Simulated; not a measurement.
Values are calculated unless marked as measured or tabulated.
Ti2+, 20 electrons, occupied as [Ar] 3d2. Level of theory: scalar-relativistic Kohn-Sham, PBE, spin-unpolarised, spherical densities, finite nucleus; Fermi nuclear charge, rms radius 3.5921 fm (a radial shooting solver on a logarithmic mesh with Libxc functionals).

Normalised radial functions P(r) = r R(r), r in bohr:

| r | 3p |
|---|---|
| 0.004458 | 0.0024 |
| 0.005108 | 0.0031 |
| 0.005852 | 0.0040 |
| 0.006704 | 0.0052 |
| 0.007681 | 0.0067 |
| 0.0088 | 0.0087 |
| 0.01 | 0.0110 |
| 0.01146 | 0.0142 |
| 0.01313 | 0.0182 |
| 0.01504 | 0.0233 |
| 0.01723 | 0.0297 |
| 0.01974 | 0.0378 |
| 0.02262 | 0.0480 |
| 0.02571 | 0.0598 |
| 0.02945 | 0.0751 |
| 0.03374 | 0.0939 |
| 0.03866 | 0.1167 |
| 0.04429 | 0.1438 |
| 0.05074 | 0.1757 |
| 0.05813 | 0.2126 |
| 0.06607 | 0.2518 |
| 0.0757 | 0.2976 |
| 0.08672 | 0.3464 |
| 0.09936 | 0.3962 |
| 0.1138 | 0.4441 |
| 0.1304 | 0.4857 |
| 0.1494 | 0.5159 |
| 0.1698 | 0.5283 |
| 0.1946 | 0.5179 |
| 0.2229 | 0.4769 |
| 0.2554 | 0.3997 |
| 0.2926 | 0.2835 |
| 0.3352 | 0.1289 |
| 0.384 | -0.0586 |
| 0.4365 | -0.2555 |
| 0.5001 | -0.4715 |
| 0.5729 | -0.6763 |
| 0.6564 | -0.8498 |
| 0.752 | -0.9725 |
| 0.8616 | -1.0308 |
| 0.9871 | -1.0201 |
| 1.122 | -0.9519 |
| 1.285 | -0.8315 |
| 1.473 | -0.6809 |
| 1.687 | -0.5215 |
| 1.933 | -0.3720 |
| 2.214 | -0.2456 |
| 2.537 | -0.1489 |
| 2.883 | -0.0852 |
| 3.304 | -0.0424 |
| 3.785 | -0.0186 |
| 4.336 | -0.0071 |
| 4.968 | -0.0023 |
| 5.692 | -0.0006 |
| 6.521 | -0.0001 |
| 7.411 | 0.0000 |
| 8.491 | 0.0000 |
| 9.728 | 0.0000 |
| 11.14 | 0.0000 |

3p: eigenvalue -54.765 eV, 1 radial node at r = 0.369 bohr, <r> = 1.08 bohr, 90 % of the charge inside 1.67 bohr.

The calculation behind this took 0.07 s on one thread (processor not recorded).
